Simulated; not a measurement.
Reactions of `[O]=[V]([OH])([F])[F]`.

Computed with an electronic-structure code on PBE0-D4/def2-TZVP structures; ΔE is electronic, products minus reactants. CCSD(T)/CBS adds triple-zeta CCSD(T) − MP2 to the extrapolated MP2 energy (def2 sets, frozen cores). This one scheme is used for every species. DFT in def2-TZVPP. For Br, V outer-core shells are correlated without core-valence functions, which leaves a few kJ/mol of doubt a bond. Scalar relativity is left out up to krypton. Each species was taken in one conformer, which may not be the lowest.

| reaction | CCSD(T)/CBS(def2) (kJ/mol) |
| --- | --- |
| `[O]=[V]([OH])([F])[F]` + HCl → `[O]=[V]([OH])([F])[Cl]` + H–F | ? |
| `[O]=[V]([OH])([F])[F]` + `C[Si](F)(Cl)Br` → `[CH3][V](=[O])([OH])[F]` + `F[Si](F)(Cl)Br` | ? |
| `[O]=[V]([OH])([F])[F]` + `B[SiH](O)OC` → `C[O][V](=[O])([OH])[F]` + `B[SiH](O)F` | -42 |
| `[O]=[V]([OH])([F])[F]` + `C[SiH](Cl)[SiH2]O` → `[O]=[V]([OH])([F])[Cl]` + `C[SiH](F)[SiH2]O` | -25 |
| `[O]=[V]([OH])([F])[F]` + `N[Si]O` → `[O]=[V]([OH])([OH])[F]` + `N[Si]F` | -28 |
| `[O]=[V]([OH])([F])[F]` + CH₃OH → `C[O][V](=[O])([OH])[F]` + H–F | -5 |

Question: Fill in the missing values. (An estimate is asked.)

Answer: The calculation gave: `[O]=[V]([OH])([F])[F]` + HCl → `[O]=[V]([OH])([F])[Cl]` + H–F: -1.6 kJ/mol; `[O]=[V]([OH])([F])[F]` + `C[Si](F)(Cl)Br` → `[CH3][V](=[O])([OH])[F]` + `F[Si](F)(Cl)Br`: +16.2 kJ/mol.

Largest T1 diagnostic: 0.032, for `[O]=[V]([OH])([OH])[F]`, so its coupled-cluster energy is less sure.

Wall times of runs on species here (2 to 12 atoms): PBE0-D4/def2-TZVPP single point (16 runs), 0.15 to 9.1 s each on 2 to 4 threads, plus one NVIDIA H100 GPU for one of the runs; PBE0-D4/def2-TZVP vibrational analysis (14 runs), 1.2 s to 11 min each on 2 to 4 threads, plus one NVIDIA H100 GPU for one of the runs. They ran on various AMD EPYC, Arm Neoverse and Intel Xeon processors (where recorded). Some hosts and some GPUs were shared, and the program was a development build.
